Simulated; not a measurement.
Reactions of CH₄BFSi (`F[SiH]1BC1`).

Computed with an electronic-structure code on PBE0-D4/def2-TZVP structures; ΔE is electronic, products minus reactants. CBS: MP2 limit from def2 TZ/QZ plus the TZ coupled-cluster correction, frozen cores. This one scheme is used for every species, atoms too. Functionals use def2-TZVPP. No spin–orbit coupling; open shells (•) take unrestricted orbitals. Spin–orbit coupling would lower the free atoms: a little for B, C, F, Si. Elements past krypton have def2 core potentials. For Br, I outer-core shells are correlated without core-valence functions, so the limit isn't a true one: a few kJ/mol of doubt a bond, and 10 to 20 or more in all where bonds break to atoms. Scalar relativity is left out up to krypton. Each species was taken in one conformer, which may not be the lowest.

```csv
reaction,CCSD(T)/CBS(def2) (kcal/mol)
`F[SiH]1BC1` + HBr → `Br[SiH]1BC1` + H–F,3.4
`F[SiH]1BC1` + `F[SiH](Cl)C[SiH3]` → `[SiH3][SiH]1BC1` + `FC[SiH](F)Cl`,?
`F[SiH]1BC1` + `C[Si](O)(F)F` → `O[SiH]1BC1` + `C[Si](F)(F)F`,-0.4
`F[SiH]1BC1` + H₂ → `B1C[SiH2]1` + H–F,23.0
`F[SiH]1BC1` + HI → `I[SiH]1BC1` + H–F,4.1
`F[SiH]1BC1` + `C/N=C(\F)I` → `I[SiH]1BC1` + `CN=C(F)F`,5.8
`F[SiH]1BC1` + `COB(O)O[SiH3]` → `F[SiH]1CB1[SiH3]` + `COB(O)O`,?
`F[SiH]1BC1` + H₂O → `O[SiH]1BC1` + H–F,8.8
`F[SiH]1BC1` → B• + C• + F• + 4 H• + Si•,692.2
`F[SiH]1BC1` + `F[SiH](F)F` → `B1C[SiH2]1` + `F[Si](F)(F)F`,?
```

Question: Fill in the missing values. (Estimate.)

Answer: the program gave: `F[SiH]1BC1` + `F[SiH](Cl)C[SiH3]` → `[SiH3][SiH]1BC1` + `FC[SiH](F)Cl`: +56.3 kcal/mol; `F[SiH]1BC1` + `COB(O)O[SiH3]` → `F[SiH]1CB1[SiH3]` + `COB(O)O`: +13.8 kcal/mol; `F[SiH]1BC1` + `F[SiH](F)F` → `B1C[SiH2]1` + `F[Si](F)(F)F`: -6.5 kcal/mol.

Largest T1 diagnostic: 0.014, for `[SiH3][SiH]1BC1`.

Wall-clock times of runs on species here (2 to 13 atoms): PBE0-D4/def2-TZVPP single point (22 runs), 0.05 to 7.5 s each on 2 to 4 threads, plus one NVIDIA H100 GPU for one of the runs; PBE0-D4/def2-TZVP vibrational analysis (18 runs), 0.15 s to 4.9 min each on 2 to 4 threads. They ran on various AMD EPYC and Arm Neoverse processors (where recorded). Some hosts and some GPUs were shared with other jobs. The program was a development build.
